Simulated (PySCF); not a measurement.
# Finite-field polarisability of Cl⁺ (chlorine, charge +1)

[Ne] 3s2 3p4, high-spin 3P determinant. Calculation: PySCF 2.14, in aug-cc-pVQZ-DK (7s6p4d3f2g, 84 functions); the spin-free X2C one-electron Hamiltonian (Gaussian nucleus). Frozen: [Ne]. Energy changes in a uniform field (μhartree):

```json
{"axis": "x", "F (au)": "0.0049", "HF": "-101.078", "MP2": "-100.805", "CCSD": "-100.347", "CCSD(T)": "-100.463"}
{"axis": "x", "F (au)": "0.0098", "HF": "-404.376", "MP2": "-403.291", "CCSD": "-401.455", "CCSD(T)": "-401.921"}
{"axis": "y", "F (au)": "0.0048", "HF": "-100.447", "MP2": "-101.299", "CCSD": "-101.010", "CCSD(T)": "-101.255"}
{"axis": "y", "F (au)": "0.0096", "HF": "-401.918", "MP2": "-405.334", "CCSD": "-404.176", "CCSD(T)": "-405.159"}
```

By symmetry the remaining axis equals x.

(1) Derive α along x at CCSD(T) from the two fields.

(2) And the mean polarisability at each level?

Results:

(1) With ΔE = −αF²/2 − γF⁴/24, α = −(16 ΔE(F) − ΔE(2F))/(6F²) = 8.368 bohr³.

(2) The components xx, yy, zz at CCSD(T) are 8.368, 8.788, 8.368, the third axis being equal by symmetry to one of the two computed. Means: HF 8.519, MP2 8.528, CCSD 8.495, CCSD(T) 8.508 bohr³.
